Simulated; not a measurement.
Reaction (substitution at a C–B bond): `NCBF` + `CCN` → `CCNCN` + `BF`

Computed with an electronic-structure code on PBE0-D4/def2-TZVP structures; ΔE is electronic, products minus reactants. CCSD(T)/CBS is the MP2 limit (def2-TZVPP, def2-QZVPP) plus CCSD(T) − MP2 in def2-TZVPP, frozen cores. This one scheme is used for every species. Functionals use def2-TZVPP. One conformer a species, not always the lowest.

(1) Is it downhill or uphill in electronic energy at CCSD(T)/CBS, and by how much? (Estimate.)

(2) What do these levels give: r2SCAN-D4, PBE0-D4, ωB97X-V, SCS-MP2/def2-TZVPP, SCS-MP2/def2-QZVPP, CCSD/CBS(def2)? (An estimate is asked.)

Largest T1 diagnostic among the species: 0.013.

Answers

(1) Computed: Uphill: ΔE = +54.2 kJ/mol.

(2) The calculation gave: r2SCAN-D4 60.0, PBE0-D4 58.5, ωB97X-V 53.8, SCS-MP2/def2-TZVPP 48.6, SCS-MP2/def2-QZVPP 50.3, CCSD/CBS(def2) 55.3 kJ/mol.

The D4 term adds −4.9 kJ/mol with B3LYP and −3.0 kJ/mol with PBE0; it sums over pairs of atoms, weighted by their polarisabilities, and B3LYP, whose exchange is more repulsive, gets the larger term.

B3LYP here is the variant with VWN-RPA as its local correlation; programs differ in this.

Wall-clock times of runs on species here (4 to 15 atoms): PBE0-D4/def2-TZVPP single point (4 runs), 0.3 to 3.3 s each on 2 to 4 threads; PBE0-D4/def2-TZVP vibrational analysis (3 runs), 2.1 to 99 s each on 2 threads. They ran on Arm Neoverse V1 or Arm Neoverse V2 (where recorded). Some hosts were shared, and the program was a development build.
